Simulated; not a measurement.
A nudged elastic band was laid between two geometries of ClH + FGe2H5 (10 atoms, charge 0, multiplicity 1).

Theory: RKS PBE-D4/def2-SVP.

```yaml
movable_images: 7
climbing_image: yes
spring: 5.0 eV/Å²
optimiser: quadratic models (default)
start_path: through a guess of the saddle point
force_threshold: 0.05 eV/Å
iteration_limit: 60
end_points: relaxed
```

First end point:

```xyz
10
Properties=species:S:1:pos:R:3
Ge -0.135 -0.247 -0.080
H -0.188 -0.500 1.453
H 1.300 -0.436 -0.640
Ge -1.217 1.834 -0.764
H -2.539 1.521 -1.511
H -1.560 2.695 0.484
H -0.294 2.667 -1.689
F -1.098 -1.551 -0.799
Cl 1.759 2.241 1.351
H 0.721 2.604 2.042
```

Last end point:

```xyz
10
Properties=species:S:1:pos:R:3
Ge 0.801 0.389 -0.514
H -1.439 0.248 2.081
H 1.040 -0.674 -1.622
Ge -0.928 2.091 -0.770
H -2.316 1.419 -0.893
H -0.872 3.014 0.467
H -0.611 2.894 -2.055
F 0.452 -0.541 0.951
Cl 2.697 1.397 -0.144
H -2.075 0.591 2.347
```

**Question.** Which bonds break or form, and what moves?

**Answer.** Bonds broken: Ge1–H2, Cl9–H10. Bonds formed: Ge1–Cl9, H2–H10. ClH + FGe2H5 becomes ClFGe2H4 + H2.

**Question.** Give the energies along the band, and the barrier.

**Answer.** It converged. The highest image is number 3 of 0 to 8, 23.3 kcal/mol above the first end and 37.2 kcal/mol above the last; the last end lies 13.9 kcal/mol below the first. A vibrational analysis at the climbing image gives one clearly imaginary mode, 681i cm⁻¹: a first-order saddle point. The orbitals stay closed-shell, which can raise the energy where a bond breaks towards radicals; this wasn't checked here.

```
image  path coordinate (Å)  energy (kcal/mol)  Ge1–H2 (Å)  Cl9–H10 (Å)  Ge1–Cl9 (Å)
    0                 0.00                0.0        1.55         1.30         3.44
    1                 0.98                0.2        1.56         1.30         3.47
    2                 1.96                1.7        1.58         1.32         3.22
    3                 2.95               23.3        1.84         1.79         2.61
    4                 4.18                0.0        2.67         2.35         2.25
    5                 5.41              -12.0        3.26         3.06         2.18
    6                 6.64              -13.4        3.52         4.29         2.18
    7                 7.87              -13.7        3.54         4.99         2.18
    8                 9.10              -13.9        3.43         5.44         2.18
```

**Question.** What is the geometry of the highest image?

**Answer.** 
```xyz
10
Properties=species:S:1:pos:R:3:forces:R:3
Ge 0.074 0.211 -0.069 0.00 0.01 0.00
H 0.045 0.076 1.769 0.00 0.00 0.00
H 1.346 -0.525 -0.541 0.00 0.00 0.00
Ge -1.261 2.058 -0.914 0.00 0.00 0.00
H -2.401 1.526 -1.821 0.00 0.00 0.00
H -1.841 2.754 0.336 0.00 0.00 0.00
H -0.292 2.981 -1.682 0.00 0.00 0.00
F -1.080 -1.142 0.117 0.00 0.00 0.00
Cl 1.562 2.097 0.946 0.00 -0.01 0.00
H 0.597 0.793 1.706 0.00 0.00 0.00
```

**Question.** What are the harmonic wavenumbers there?

**Answer.** 681i, 79, 124, 150, 167, 226, 265, 319, 461, 478, 589, 632, 745, 763, 829, 841, 917, 928, 1357, 2080, 2106, 2117, 2131, 2411 cm⁻¹.

The band took 31 iterations and of the order of 6 core-minutes.

Time of the run: 97 s on 4 threads of AMD EPYC 9R45 96-Core Processor (Zen 5), with other jobs on the host, peak memory 0.23 GiB.
